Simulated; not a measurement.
A set of 12 reactions (atomization), with CCSD(T)/CBS values in kJ/mol:

```tsv
reaction	ΔE
`CC(Cl)I` → 2 C• + Cl• + 4 H• + I•	2711.1
`BNC(F)S` → B• + C• + F• + 5 H• + N• + S•	3579.3
`C=CC(=O)OCCCC` → 7 C• + 12 H• + 2 O•	8864.3
`O[SiH2]CC[SiH3]` → 2 C• + 10 H• + O• + 2 Si•	5314.2
`C=[C](F)[GaH2]` → 2 C• + F• + Ga• + 4 H•	2754.7
`[OH][In-]([OH])([OH])[OH+][SiH3]` → 7 H• + In• + 4 O• + Si•	4353.8
`C=C[SiH2]C=N` → 3 C• + 7 H• + N• + Si•	4581.8
`Cc1ccc2ccccc2c1` → 11 C• + 10 H•	10260.9
`C[SiH](F)CF` → 2 C• + 2 F• + 6 H• + Si•	4159.3
`N[SiH](F)BCl` → B• + Cl• + F• + 4 H• + N• + Si•	3189.7
`B[C@]1(Cl)C[C@H]1Cl` → B• + 3 C• + 2 Cl• + 5 H•	4100.7
`BN(C)[SiH2]C` → B• + 2 C• + 10 H• + N• + Si•	5491.6
```

Computed with an electronic-structure code on PBE0-D4/def2-TZVP structures; ΔE is electronic, products minus reactants. CCSD(T)/CBS adds triple-zeta CCSD(T) − MP2 to the extrapolated MP2 energy (def2 sets, frozen cores). This one scheme is used for every species, atoms too. Functionals use def2-TZVPP. B3LYP here is the variant with VWN-RPA as its local correlation; programs differ in this. Open shells (•) are unrestricted, without spin–orbit coupling. Spin–orbit coupling would lower the free atoms: a little for B, C, Cl, F, O, S, Si; clearly for Ga; strongly for I, In. def2 core potentials past Kr. Bonds to Ga, I, In are less sure, by a few kJ/mol each and by 10 to 20 or more in all where they break to atoms, as the def2 sets lack core-valence functions. Scalar relativity is left out up to krypton. Each species was taken in one conformer, which may not be the lowest.

(1) Give the mean, mean absolute and largest difference (level minus CCSD(T)/CBS, kJ/mol) for: PBE-D4, PBE0-D4, B3LYP-D4, ωB97X-V, ωB97M-V, PBE0, B3LYP, HF/def2-TZVPP, MP2/def2-TZVPP, SCS-MP2/def2-TZVPP, MP2/def2-QZVPP, SCS-MP2/def2-QZVPP, HF/CBS(def2), MP2/CBS(def2). (An estimate is asked.)

The largest T1 diagnostic in the set is 0.015, for `[OH][In-]([OH])([OH])[OH+][SiH3]` (customary mark 0.02).

CCSD(T)/CBS is a level of theory with its own doubt, and the functionals carry their triple-zeta basis error, so these figures describe this set and don't rank the functionals.

Results:

(1) Computed: 
| level | mean | mean absolute | largest |
| --- | --- | --- | --- |
| PBE-D4 | 109.6 | 115.3 | 429.0 |
| PBE0-D4 | 21.0 | 58.8 | 236.0 |
| B3LYP-D4 | -1.2 | 27.9 | -106.4 |
| ωB97X-V | 11.7 | 22.3 | -49.5 |
| ωB97M-V | 15.1 | 26.5 | 58.4 |
| PBE0 | -3.6 | 53.4 | 179.7 |
| B3LYP | -47.7 | 47.7 | -149.1 |
| HF/def2-TZVPP | -1323.8 | 1323.8 | -2584.7 |
| MP2/def2-TZVPP | -33.0 | 47.5 | -100.6 |
| SCS-MP2/def2-TZVPP | -67.0 | 67.0 | -107.4 |
| MP2/def2-QZVPP | 41.5 | 48.4 | 208.7 |
| SCS-MP2/def2-QZVPP | 16.2 | 16.7 | 59.1 |
| HF/CBS(def2) | -1316.2 | 1316.2 | -2575.7 |
| MP2/CBS(def2) | 92.8 | 92.8 | 304.0 |

Wall times of runs on species here (8 to 21 atoms): PBE0-D4/def2-TZVPP single point (12 runs), 2 to 11 s each on 2 to 5 threads, plus one NVIDIA H100 GPU for 4 of the runs; wB97X-V/def2-TZVPP single point (12 runs), 3.7 to 14 s each on 2 to 5 threads, plus one NVIDIA H100 GPU for 4 of the runs; MP2/def2-QZVPP single point (12 runs), 6 to 44 s each on 2 to 5 threads, plus one NVIDIA H100 GPU for 4 of the runs; PBE0-D4/def2-TZVP vibrational analysis (5 runs), 94 s to 4.9 min each on 2 to 4 threads, plus one NVIDIA H100 GPU for one of the runs. They ran on various AMD EPYC, Arm Neoverse and Intel Xeon processors (where recorded). Some hosts and some GPUs were shared, and the program was a development build.
